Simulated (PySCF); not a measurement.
Ionisation energy along the 2-electron series

Calculated with PySCF 2.14 and a two-component X2C-1e Hamiltonian (Gaussian nucleus, no Breit or QED terms), each ion in its own even-tempered basis scaled to its charge; GMP2 freezes nothing and drops the highest virtual spinors. Values in eV. NIST values: (m) measured, (s) semi-empirical, (t) theoretical.

| ion | configuration | GHF (screened spin-orbit) | GMP2 (screened spin-orbit) | NIST |
| --- | --- | --- | --- | --- |
| Cf⁹⁶⁺ | 1s2 | 151091.6 | 151094.6 | 150593 ± 5 (t) |
| Es⁹⁷⁺ | 1s2 | 154860.0 | 154863.1 | 154344 ± 6 (t) |
| Fm⁹⁸⁺ | 1s2 | 158702.2 | 158705.3 | 158171 ± 6 (t) |
| Md⁹⁹⁺ | 1s2 | 162625.4 | 162628.7 | 162066 ± 7 (t) |
| No¹⁰⁰⁺ | 1s2 | 166629.5 | 166632.8 | 166050 ± 7 (t) |

Between Z = 98 and Z = 102 the GMP2 (screened spin-orbit) value grows as Z to the power 2.45.
